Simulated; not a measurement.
Og0.2+, 117.8 electrons, occupied as [Rn] 5f14 6d(up 5, down 4.8) 7s2 7p6 (fractional occupations, a model configuration). Calculated with a radial shooting solver on a logarithmic mesh with Libxc functionals: scalar-relativistic Kohn-Sham, r2SCAN, spin-polarised, spherical densities, finite nucleus; meta-GGA in the generalised Kohn-Sham scheme; Fermi nuclear charge, rms radius 6.14 fm (estimated from 0.836 A^(1/3) + 0.57 fm).

Radial electron density D(r) = 4 pi r^2 rho(r):

r (bohr),D(r) (e/bohr),spin D(r)
0.001096,103.0,0.00000399
0.001497,129.7,0.00000467
0.002062,157.7,0.00000499
0.002817,180.9,0.00000451
0.003848,194.0,0.00000284
0.005257,192.0,3.91e-07
0.007239,175.3,0.00000184
0.00989,158.6,0.0000294
0.01351,165.2,0.000170
0.01861,207.3,0.000743
0.02542,249.1,0.00255
0.03473,238.4,0.00698
0.04782,199.7,0.0142
0.06534,224.7,0.0167
0.08926,250.9,0.00576
0.1219,190.1,0.00119
0.1679,188.5,0.0265
0.2294,181.6,0.0149
0.3134,96.32,0.00852
0.4316,88.64,0.0625
0.5897,68.07,0.00276
0.8056,37.64,0.0754
1.109,22.59,0.223
1.516,11.46,0.147
2.07,5.901,0.0348
2.829,2.814,0.000464
3.895,0.8111,-0.00192
5.322,0.1112,-0.000467
7.27,0.005605,-0.0000351

D(r) has 5 maxima, at r = 0.00434, 0.0282, 0.0837, 0.195, 0.446 bohr, and minima at 0.0110, 0.0506, 0.142, 0.365 bohr, inside which lie 1.76, 10.38, 30.17, 62.69 electrons.

Run time: the calculation behind this took 0.31 s on one thread (processor not recorded).
